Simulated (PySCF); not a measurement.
## NMR parameters of GaMe2(OAc)

GaMe2(OAc), C4H9GaO2, point group C1.

Bonds: Ga1-C2, Ga1-C6, Ga1-O10, Ga1-O13, O10-C11, C11-C12, C11-O13. C2 carries H3, H4, H5; C6 carries H7, H8, H9; C12 carries H14, H15, H16.

GIAO calculations in PySCF on the PBE0-D3(BJ)/def2-SVP structure: isolated species, non-relativistic, equivalent atoms averaged; basis pcSseg-1 (pcSseg-2 on Ga).

Task: Give the isotropic shieldings (ppm) with B3LYP, PBE, PBE0.

Result: 
| atoms | environment | B3LYP | PBE | PBE0 |
| --- | --- | --- | --- | --- |
| Ga1 | Ga bonded to 2 C, 2 O | 1330 | 1284 | 1362 |
| O10/O13 | oxygen bonded to C, Ga | -8.2 | -14.0 | -2.5 |
| C11 | carbon bonded to C, 2 O | -16.2 | -8.6 | -9.8 |
| C12 | carbon bonded to C, 3 H | 157.6 | 159.1 | 162.9 |
| C2/C6 | carbon bonded to Ga, 3 H | 185.7 | 185.8 | 191.4 |
| H14/H15/H16 | hydrogen on a carbon bonded to C | 29.25 | 29.10 | 29.13 |
| H3/H4/H5/H7/H8/H9 | hydrogen on a carbon bonded to Ga | 31.37 | 31.16 | 31.28 |
| HOMO–LUMO gap (eV) | – | 7.32 | 5.54 | 7.84 |

Task: And the chemical shifts, against references computed in the same way?

Result: 
```
      atoms  nucleus, reference  B3LYP    PBE   PBE0
        Ga1  ⁷¹Ga, [Ga(H2O)6]3+    469    463    455
    O10/O13            ¹⁷O, H2O  342.3  348.6  337.0
        C11            ¹³C, TMS  195.4  188.6  194.2
        C12            ¹³C, TMS   21.6   21.0   21.5
      C2/C6            ¹³C, TMS   -6.4   -5.8   -7.0
H14/H15/H16             ¹H, TMS   2.13   2.10   2.14
```

Task: Which part of the shielding of Ga1 depends on the functional?

Result: Diamagnetic: B3LYP 2647, PBE 2647, PBE0 2647 ppm; paramagnetic: B3LYP -1316, PBE -1363, PBE0 -1285 ppm. The diamagnetic part, set mainly by inner electrons, hardly moves; the paramagnetic part goes with low-lying magnetically allowed excitations and carries the spread.

Task: What couplings does PBE/pcJ-1 (pcSseg-1 on Ga) (without the spin–dipole term) give?

Result: ¹J(C12,H14) = 124.7, ¹J(C2,H3) = 122.3, ¹J(C11,C12) = 49.7, ¹J(O10,C11) = 37.0, ²J(H14,H15) = -13.6, ²J(H3,H4) = -12.0, ²J(C2,C6) = 9.2, ²J(O10,C12) = -7.8, ²J(C11,H14) = -5.1 Hz (averaged over equivalent pairs; isotopes ¹³C, ¹H, ¹⁷O).

Relativistic effects, spin–orbit coupling among them, are left out; they matter for Ga and for the light atoms bonded to it. Unscaled 17O shifts of doubly bonded oxygen tend to come out too high, by tens of ppm or more. Experimental scales use liquid or dissolved standards, which lie at an offset from isolated H2O (liquid H2O: subtract about 36 ppm).

Wall time of the runs with 16 atoms in the input: B3LYP/pcSseg-1 Ga:pcSseg-2 NMR shielding, 72 s; PBE0/pcSseg-1 Ga:pcSseg-2 NMR shielding, 1.8 min; PBE/pcSseg-1 Ga:pcSseg-2 NMR shielding, 2 min; PBE/pcJ-1 Ga:pcSseg-1 indirect spin-spin coupling, 2.1 min. They ran on one thread of Intel Xeon at 2.5 GHz. This isn't a like-for-like benchmark. The hosts were shared with other jobs.
